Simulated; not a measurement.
Reactions of C$_{2}$H$_{9}$BClNSi, SMILES `BN(CC)[SiH2]Cl`.

Program: an electronic-structure code. Geometries: PBE0-D4/def2-TZVP. ΔE: electronic, gas phase. CCSD(T)/CBS is the MP2 limit (def2-TZVPP, def2-QZVPP) plus CCSD(T) − MP2 in def2-TZVPP, frozen cores. This one scheme is used for every species. Functionals use def2-TZVPP. B3LYP here is the variant with VWN-RPA as its local correlation; programs differ in this. Triplets are unrestricted, without spin–orbit coupling. For Ge, Se outer-core shells are correlated without core-valence functions, which leaves a few kJ/mol of doubt a bond. Scalar relativity is left out up to krypton. Each species was taken in one conformer, which may not be the lowest.

```tsv
reaction	B3LYP-D4 (kJ/mol)	CCSD(T)/CBS(def2) (kJ/mol)
`BN(CC)[SiH2]Cl` + H₂ → `BN([SiH3])CC` + HCl	88	89
`BN(CC)[SiH2]Cl` + `CNCN` → `BN(C)CN` + `CCN[SiH2]Cl`	-21	-20
`BN(CC)[SiH2]Cl` + H₂ → `BN(C)[SiH2]Cl` + CH₄	-64	-60
`BN(CC)[SiH2]Cl` + `Cl[SiH2][SeH]` → `B[Se][SiH2]Cl` + `CCN[SiH2]Cl`	47	44
`BN(CC)[SiH2]Cl` + HCl → `Cl[SiH2]Cl` + `BNCC`	-49	-47
`BN(CC)[SiH2]Cl` + `CBO` → `BCBO` + `CCN[SiH2]Cl`	126	125
`BN(CC)[SiH2]Cl` + `[SH][GeH3]` → `B[S][GeH3]` + `CCN[SiH2]Cl`	41	41
`BN(CC)[SiH2]Cl` + `CN[SiH2]O` → `CN([SiH2]O)[SiH2]Cl` + `BNCC`	-21	-18
`BN(CC)[SiH2]Cl` → `BN(C)[SiH2]Cl` + `[CH2]` (triplet)	434	443
`BN(CC)[SiH2]Cl` + `OC(F)Cl` → `BOC(F)Cl` + `CCN[SiH2]Cl`	10	13
```

Largest T1 diagnostic: 0.014, for `B[S][GeH3]`.

Wall times of runs on species here (2 to 15 atoms): PBE0-D4/def2-TZVPP single point (22 runs), 0.05 to 7 s each on 2 to 4 threads, plus one NVIDIA H100 GPU for 2 of the runs; PBE0-D4/def2-TZVP vibrational analysis (18 runs), 0.15 s to 7.2 min each on 2 to 4 threads. They ran on various AMD EPYC, Arm Neoverse and Intel Xeon processors (where recorded). Some hosts and some GPUs were shared with other jobs. The program was a development build.
